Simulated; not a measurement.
Ionisation ladder of silicon, from Si to Si7+. Each ion is in the ground configuration listed by NIST, and IE = E(next ion) - E(this ion). All-electron calculation, Dirac Kohn-Sham, PBE, spin-unpolarised, spherical densities, point nucleus; open shells are shared between the two j in proportion to 2j + 1. Program: a radial shooting solver on a logarithmic mesh with Libxc functionals.

species,configuration,"IE, Delta-SCF (eV)",-e(HOMO) (eV),HOMO,<r> HOMO (bohr),"IE, NIST (eV)",kind,error (eV)
Si,[Ne] 3s2 3p2,7.740,4.071,3p3/2,2.80,8.152,exp.,-0.412
Si+,[Ne] 3s2 3p1,15.993,11.642,3p3/2,2.46,16.346,exp.,-0.353
Si2+,[Ne] 3s2,33.971,28.535,3s1/2,1.95,33.493,exp.,+0.478
Si3+,[Ne] 3s1,45.152,39.487,3s1/2,1.85,45.142,exp.,+0.011
Si4+,[Ne],168.04,148.32,2p3/2,0.532,166.77,exp.,+1.3
Si5+,[He] 2s2 2p5,209.01,187.80,2p3/2,0.507,205.28,semi-emp.,+3.7
Si6+,[He] 2s2 2p4,252.83,230.20,2p3/2,0.486,246.57,semi-emp.,+6.3
Si7+,[He] 2s2 2p3,299.35,275.37,2p3/2,0.466,303.59,semi-emp.,-4.2

Reference values: NIST Atomic Spectra Database (exp. = measured, semi-emp. = semi-empirical, theory = theoretical value adopted there). The ionisation energy per charge of the ion left behind rises most, in proportion, at Si4+ ([Ne]), from 11.288 to 33.608 eV. Against the entries that are not theoretical the mean signed error is -0.3 % and the largest -5.0 %. Spin polarisation and multiplet splitting are left out, so open shells lie too high by an amount that depends on their filling.

Beside tabulated values, note that spin-unpolarised runs miss the spin-polarisation part of the exchange energy of open shells.

Time and hardware: 9 timed runs behind this took 0.04 to 2.7 s of wall time each (median 0.05 s), on one thread (processor not recorded).
